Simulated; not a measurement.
`N=C(F)[SiH](F)[SiH3]` + `[AlH2][O]C=S` → `F[SiH]([SiH3])OC=S` + `N=[C](F)[AlH2]`  (redistribution)

Isolated molecules relaxed with PBE0-D4/def2-TZVP; ΔE leaves out vibrations. CCSD(T)/CBS adds triple-zeta CCSD(T) − MP2 to the extrapolated MP2 energy (def2 sets, frozen cores). Functionals use def2-TZVPP. B3LYP here is the variant with VWN-RPA as its local correlation; programs differ in this. Each species was taken in one conformer, which may not be the lowest.

Problem. Is it downhill or uphill in electronic energy at CCSD(T)/CBS, and by how much? (An estimate is asked.)

Solution. The calculation gave: Uphill: ΔE = +0.44 eV.

Problem. What do these levels give: B3LYP-D4, PBE-QIDH, MP2/def2-SVP, CCSD/def2-SVP, CCSD(T)/def2-TZVPP, SCS-MP2/def2-QZVPP? (Best estimate.)

Solution. Computed: B3LYP-D4 0.47, PBE-QIDH 0.47, MP2/def2-SVP 0.63, CCSD/def2-SVP 0.62, CCSD(T)/def2-TZVPP 0.46, SCS-MP2/def2-QZVPP 0.46 eV.

Largest T1 diagnostic among the species: 0.018.

At CCSD(T), def2-SVP lies +0.17 eV from the extrapolated value and def2-TZVPP +0.01 eV. Leaving LDA and LC-ωPBE aside and taking each functional with its dispersion term where it has one, the values, not all of them listed here, spread over 0.03 eV, from B97M-V to r2SCAN0-D4.

Wall-clock times of runs on species here (7 to 11 atoms): LC-wPBE/def2-TZVPP single point (4 runs), 1 to 4.1 s each; PBE0-D4/def2-TZVP vibrational analysis (4 runs), 33 s to 4.2 min each. They ran on 2 to 4 threads of various AMD EPYC, Arm Neoverse and Intel Xeon processors (where recorded). Some hosts were shared, and the program was a development build.
